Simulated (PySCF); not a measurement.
**Worked example for 1,1,1,3,3,3-hexafluoro-2-propanol: deprotonation at atom O1**

Structure: `OC(C(F)(F)F)C(F)(F)F` (C3H2F6O). Coordinates in Å; atoms count from 1 in this order:
```
O    -0.3121    1.5090    0.5123
C    -0.1053    0.3712   -0.2462
C     1.3931    0.0519   -0.1799
F     2.0789    1.0377   -0.7544
F     1.8268   -0.0831    1.0658
F     1.6590   -1.0748   -0.8433
C    -1.0091   -0.7817    0.2216
F    -0.9896   -1.7989   -0.6334
F    -2.2697   -0.3150    0.2696
F    -0.7006   -1.2336    1.4282
H    -1.2291    1.7925    0.4280
H    -0.3351    0.5155   -1.3195
```

These are calculated values, ωB97X-D3(BJ)/ma-def2-SVP in PySCF (grid level 2) at geometries from PBE0-D3(BJ)/ma-def2-SVP. ωB97X-D3(BJ) is ωB97X-V with D3(BJ) in place of VV10. Zero-point and thermal terms (298.15 K, 1 bar) come from unscaled PBE0-D3(BJ)/ma-def2-SVP harmonic frequencies, with soft modes damped to free rotors in the entropy.

Step: `OC(C(F)(F)F)C(F)(F)F` → `[O-]C(C(F)(F)F)C(F)(F)F` + H⁺.

```jsonl
{"species": "OC(C(F)(F)F)C(F)(F)F", "charge": "0", "multiplicity": "1", "E / Eh": "-789.351131"}
{"species": "[O-]C(C(F)(F)F)C(F)(F)F", "charge": "-1", "multiplicity": "1", "E / Eh": "-788.793589"}
```

Thermal terms, products less reactant: Δ(H − E) = -32.96 kJ/mol, Δ(G − E) = -64.13 kJ/mol (the bare proton has no electronic energy, H = 5/2 RT). 1 Eh = 2625.50 kJ/mol.

Problem. What are ΔE, ΔH and ΔG of this step?

Solution. ΔE = 0.557542 Eh = 1463.83 kJ/mol; ΔH = 1430.9 kJ/mol; ΔG = 1399.7 kJ/mol, all in the gas phase at 298.15 K and 1 bar. The digits show the arithmetic; the method itself can be off by 10 kJ/mol or more.

Note: ma-def2-SVP is a small basis, whose errors can reach tens of kJ/mol; the run met its time limit, so the list is incomplete; C2 is not listed: the run failed or kept an imaginary mode, or the ion rearranged or equalled another.

Cost: 3 timed runs behind this (inputs of 11 to 12 atoms) needed 21 s to 74 min of wall time each, on one thread of Arm Neoverse N1. The hosts were shared with other jobs.
